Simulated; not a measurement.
Valence configurations of neutral astatine. Calculated with a radial shooting solver on a logarithmic mesh with Libxc functionals: scalar-relativistic Kohn-Sham, PBE, spin-polarised, spherical densities, finite nucleus; open shells are filled with parallel spins first (spin-orbit coupling, left out, can overturn this in heavy ions); Fermi nuclear charge, rms radius 5.5391 fm. Energies are relative to [Hg] 6p5; eigenvalues in eV for spin up.

| valence | E (eV) | moment (Bohr magnetons) | e(4f) | e(5d) | e(6p) | e(6s) |
|---|---|---|---|---|---|---|
| [Hg] 6p5 | 0.000 | 1 | -194.51 | -39.666 | -6.938 | -19.586 |
| [Xe] 4f14 5d10 6s1.5 6p5.5 | 6.376 | 1 | -195.39 | -40.498 | -7.246 | -20.126 |
| [Xe] 4f14 5d10 6s1 6p6 | 12.793 | 1 | -196.26 | -41.319 | -7.552 | -20.657 |
| [Xe] 4f14 5d9.5 6s2 6p5.5 | 16.972 | 1 | -197.84 | -42.154 | -7.323 | -20.493 |
| [Xe] 4f14 5d9 6s2 6p6 | 34.690 | 1 | -201.17 | -44.624 | -7.699 | -21.377 |
| [Xe] 4f13.5 5d10 6s1.5 6p6 | 103.11 | 1 | -206.42 | -43.826 | -7.627 | -21.070 |
| [Xe] 4f13 5d10 6s2 6p6 | 197.81 | 1 | -216.76 | -46.399 | -7.707 | -21.491 |

NIST lists [Hg] 6p5 as the ground configuration; this level of theory agrees among the configurations tried. The energies are those of spherical high-spin densities, not of single terms.

Time and hardware: 7 timed runs behind this needed 0.19 to 0.21 s of wall time each (median 0.21 s), on one thread (processor not recorded).
